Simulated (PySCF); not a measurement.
Isomers of C5H11NO2Si2.

All values: PBE0/pcSseg-1 (PySCF) at GFN2-xTB geometries, gas phase, one conformer each.

**Question.** Rank by the highest Hirshfeld charge on any atom, lowest value first.
A. `[CH3:1][O:2][SiH2:3][Si@H:4]([OH:5])[n:6]1[cH:7][cH:8][cH:9][cH:10]1` with C1–O2–Si3–Si4 -177°, O2–Si3–Si4–O5 -72°, Si3–Si4–O5–H 54°, Si3–Si4–N6–C7 -47°
B. `[CH3:1][NH:2][Si@H:3]([O:4][SiH3:5])[c:6]1[cH:7][cH:8][cH:9][o:10]1` with C1–N2–Si3–O4 -48°, N2–Si3–O4–Si5 -68°, N2–Si3–C6–C7 53°
C. `[O:1]=[C:2]([OH:3])[C:4]#[C:5][CH2:6][N:7]([SiH3:8])[CH2:9][SiH3:10]` with O1–C2–O3–H 0°, C5–C6–N7–Si8 -89°, C6–N7–C9–Si10 63°
D. `[CH3:1][O:2]/[CH:3]=[CH:4]/[Si@H:5]([C:6]#[N:7])[CH2:8][O:9][SiH3:10]` with C1–O2–C3–C4 1°, C3–C4–Si5–C6 143°, C4–Si5–C8–O9 -61°, Si5–C8–O9–Si10 175°
E. `[CH3:1][O:2][Si@@H:3]1[CH2:4][CH2:5][C@H:6]([C:7]#[N:8])[SiH2:9][O:10]1` with C1–O2–Si3–C4 167°, O2–Si3–C4–C5 -89°, Si3–C4–C5–C6 -62°, C4–C5–C6–C7 -167°, C5–C6–Si9–O10 -42°
F. `[CH:1]#[C:2][SiH2:3][N:4]([CH3:5])[SiH:6]1[O:7][CH2:8][CH2:9][O:10]1` with C2–Si3–N4–C5 -37°, Si3–N4–Si6–O7 58°, N4–Si6–O7–C8 -120°, Si6–O7–C8–C9 -10°, O7–C8–C9–O10 21°, C8–C9–O10–Si6 -23°

**Answer.** C (+0.346 e), A (+0.386 e), D (+0.398 e), B (+0.429 e), E (+0.467 e), F (+0.477 e).

**Question.** Rank by LUMO energy, lowest first.
A. `[CH3:1][O:2]/[CH:3]=[CH:4]/[Si@H:5]([C:6]#[N:7])[CH2:8][O:9][SiH3:10]` with C1–O2–C3–C4 1°, C3–C4–Si5–C6 143°, C4–Si5–C8–O9 -61°, Si5–C8–O9–Si10 175°
B. `[CH3:1][O:2][Si@@H:3]1[CH2:4][CH2:5][C@@H:6]([C:7]#[N:8])[SiH2:9][O:10]1` with C1–O2–Si3–C4 177°, O2–Si3–C4–C5 -150°, Si3–C4–C5–C6 65°, C4–C5–C6–C7 167°, C5–C6–Si9–O10 39°
C. `[CH3:1][NH:2][Si@H:3]([O:4][SiH3:5])[c:6]1[cH:7][cH:8][cH:9][o:10]1` with C1–N2–Si3–O4 -48°, N2–Si3–O4–Si5 -68°, N2–Si3–C6–C7 53°
D. `[O:1]=[C:2]([OH:3])[C:4]#[C:5][CH2:6][N:7]([SiH3:8])[CH2:9][SiH3:10]` with O1–C2–O3–H 0°, C5–C6–N7–Si8 -89°, C6–N7–C9–Si10 63°
E. `[CH3:1][O:2]/[CH:3]=[CH:4]\[Si@H:5]([C:6]#[N:7])[CH2:8][O:9][SiH3:10]` with C1–O2–C3–C4 -169°, C3–C4–Si5–C6 56°, C4–Si5–C8–O9 -64°, Si5–C8–O9–Si10 180°

**Answer.** D (-1.26 eV), E (-0.68 eV), A (-0.41 eV), C (-0.22 eV), B (0.05 eV).

**Question.** Rank by HOMO–LUMO gap, highest first.
A. `[O:1]=[C:2]([OH:3])[C:4]#[C:5][CH2:6][CH2:7][N:8]([SiH3:9])[SiH3:10]` with O1–C2–O3–H 0°, C5–C6–C7–N8 180°, C6–C7–N8–Si9 82°
B. `[O:1]=[C:2]([OH:3])[C:4]#[C:5][CH2:6][N:7]([SiH3:8])[CH2:9][SiH3:10]` with O1–C2–O3–H 0°, C5–C6–N7–Si8 -89°, C6–N7–C9–Si10 63°
C. `[CH3:1][O:2]/[CH:3]=[CH:4]/[Si@H:5]([C:6]#[N:7])[CH2:8][O:9][SiH3:10]` with C1–O2–C3–C4 1°, C3–C4–Si5–C6 143°, C4–Si5–C8–O9 -61°, Si5–C8–O9–Si10 175°
D. `[CH3:1][O:2][SiH2:3][c:4]1[cH:5][cH:6][c:7]([SiH2:8][NH2:9])[o:10]1` with C1–O2–Si3–C4 65°, O2–Si3–C4–C5 -24°, C6–C7–Si8–N9 -22°, C7–Si8–N9–H 175° and -46°
E. `[CH3:1][SiH2:2][N:3]([SiH3:4])[CH2:5][C:6]#[C:7][C:8](=[O:9])[OH:10]` with C1–Si2–N3–Si4 69°, Si2–N3–C5–C6 74°, C7–C8–O10–H 180°
F. `[CH3:1][O:2]/[CH:3]=[CH:4]\[Si@H:5]([C:6]#[N:7])[CH2:8][O:9][SiH3:10]` with C1–O2–C3–C4 -169°, C3–C4–Si5–C6 56°, C4–Si5–C8–O9 -64°, Si5–C8–O9–Si10 180°

**Answer.** C (6.84 eV), F (6.46 eV), D (6.22 eV), A (6.03 eV), E (5.89 eV), B (5.48 eV).

All values together:

```
                         SMILES  μ (D)  HOMO (eV)  LUMO (eV)  lowest IAO charge (e)  highest IAO charge (e)  lowest Hirshfeld charge (e)  highest Hirshfeld charge (e)
     CO/C=C\[Si@H](C#N)CO[SiH3]   4.26      -7.14      -0.68             -0.647 (O)             +0.920 (Si)                   -0.227 (O)                   +0.392 (Si)
     O=C(O)C#CCN([SiH3])C[SiH3]   1.41      -6.74      -1.26             -0.498 (N)             +0.743 (Si)                   -0.266 (O)                   +0.346 (Si)
     O=C(O)C#CCCN([SiH3])[SiH3]   2.37      -7.21      -1.18             -0.769 (N)             +0.730 (Si)                   -0.265 (O)                   +0.348 (Si)
       CO[SiH2]c1ccc([SiH2]N)o1   2.71      -6.66      -0.44             -0.846 (N)             +1.020 (Si)                   -0.317 (N)                   +0.393 (Si)
       C#C[SiH2]N(C)[SiH]1OCCO1   0.17      -7.22      -0.15             -0.783 (N)             +1.378 (Si)                   -0.258 (N)                   +0.477 (Si)
       CO[Si@H]([SiH2]O)n1cccc1   3.40      -6.08      -0.65             -0.805 (O)             +0.983 (Si)                   -0.313 (O)                   +0.382 (Si)
CO[Si@@H]1CC[C@@H](C#N)[SiH2]O1   4.59      -8.18       0.05             -0.889 (O)             +1.317 (Si)                   -0.308 (O)                   +0.465 (Si)
     C[SiH2]N([SiH3])CC#CC(=O)O   1.31      -7.21      -1.31             -0.762 (N)             +0.880 (Si)                   -0.260 (O)                   +0.373 (Si)
       CN[Si@H](O[SiH3])c1ccco1   1.65      -6.73      -0.22             -0.887 (O)             +1.232 (Si)                   -0.302 (O)                   +0.429 (Si)
 CO[Si@@H]1CC[C@H](C#N)[SiH2]O1   4.30      -8.17       0.03             -0.887 (O)             +1.314 (Si)                   -0.307 (O)                   +0.467 (Si)
     CO/C=C/[Si@H](C#N)CO[SiH3]   3.43      -7.25      -0.41             -0.650 (O)             +0.935 (Si)                   -0.216 (O)                   +0.398 (Si)
       CO[SiH2][Si@H](O)n1cccc1   3.90      -6.02      -0.62             -0.785 (O)             +1.007 (Si)                   -0.290 (O)                   +0.386 (Si)
```

Conformers: `[CH3:1][O:2]/[CH:3]=[CH:4]\[Si@H:5]([C:6]#[N:7])[CH2:8][O:9][SiH3:10]` with C1–O2–C3–C4 -169°, C3–C4–Si5–C6 56°, C4–Si5–C8–O9 -64°, Si5–C8–O9–Si10 180°; `[O:1]=[C:2]([OH:3])[C:4]#[C:5][CH2:6][N:7]([SiH3:8])[CH2:9][SiH3:10]` with O1–C2–O3–H 0°, C5–C6–N7–Si8 -89°, C6–N7–C9–Si10 63°; `[O:1]=[C:2]([OH:3])[C:4]#[C:5][CH2:6][CH2:7][N:8]([SiH3:9])[SiH3:10]` with O1–C2–O3–H 0°, C5–C6–C7–N8 180°, C6–C7–N8–Si9 82°; `[CH3:1][O:2][SiH2:3][c:4]1[cH:5][cH:6][c:7]([SiH2:8][NH2:9])[o:10]1` with C1–O2–Si3–C4 65°, O2–Si3–C4–C5 -24°, C6–C7–Si8–N9 -22°, C7–Si8–N9–H 175° and -46°; `[CH:1]#[C:2][SiH2:3][N:4]([CH3:5])[SiH:6]1[O:7][CH2:8][CH2:9][O:10]1` with C2–Si3–N4–C5 -37°, Si3–N4–Si6–O7 58°, N4–Si6–O7–C8 -120°, Si6–O7–C8–C9 -10°, O7–C8–C9–O10 21°, C8–C9–O10–Si6 -23°; `[CH3:1][O:2][Si@H:3]([SiH2:4][OH:5])[n:6]1[cH:7][cH:8][cH:9][cH:10]1` with C1–O2–Si3–Si4 -52°, O2–Si3–Si4–O5 74°, Si3–Si4–O5–H 175°, O2–Si3–N6–C7 64°; `[CH3:1][O:2][Si@@H:3]1[CH2:4][CH2:5][C@@H:6]([C:7]#[N:8])[SiH2:9][O:10]1` with C1–O2–Si3–C4 177°, O2–Si3–C4–C5 -150°, Si3–C4–C5–C6 65°, C4–C5–C6–C7 167°, C5–C6–Si9–O10 39°; `[CH3:1][SiH2:2][N:3]([SiH3:4])[CH2:5][C:6]#[C:7][C:8](=[O:9])[OH:10]` with C1–Si2–N3–Si4 69°, Si2–N3–C5–C6 74°, C7–C8–O10–H 180°; `[CH3:1][NH:2][Si@H:3]([O:4][SiH3:5])[c:6]1[cH:7][cH:8][cH:9][o:10]1` with C1–N2–Si3–O4 -48°, N2–Si3–O4–Si5 -68°, N2–Si3–C6–C7 53°; `[CH3:1][O:2][Si@@H:3]1[CH2:4][CH2:5][C@H:6]([C:7]#[N:8])[SiH2:9][O:10]1` with C1–O2–Si3–C4 167°, O2–Si3–C4–C5 -89°, Si3–C4–C5–C6 -62°, C4–C5–C6–C7 -167°, C5–C6–Si9–O10 -42°; `[CH3:1][O:2]/[CH:3]=[CH:4]/[Si@H:5]([C:6]#[N:7])[CH2:8][O:9][SiH3:10]` with C1–O2–C3–C4 1°, C3–C4–Si5–C6 143°, C4–Si5–C8–O9 -61°, Si5–C8–O9–Si10 175°; `[CH3:1][O:2][SiH2:3][Si@H:4]([OH:5])[n:6]1[cH:7][cH:8][cH:9][cH:10]1` with C1–O2–Si3–Si4 -177°, O2–Si3–Si4–O5 -72°, Si3–Si4–O5–H 54°, Si3–Si4–N6–C7 -47°.

Timing: 12 timed runs behind this (PBE0/pcSseg-1 NMR shielding; inputs of 21 atoms) took 42 s to 2.2 min of wall time each (median 1.8 min), on one thread of various Arm Neoverse and Intel Xeon processors. The hosts were shared, so the times are rough.
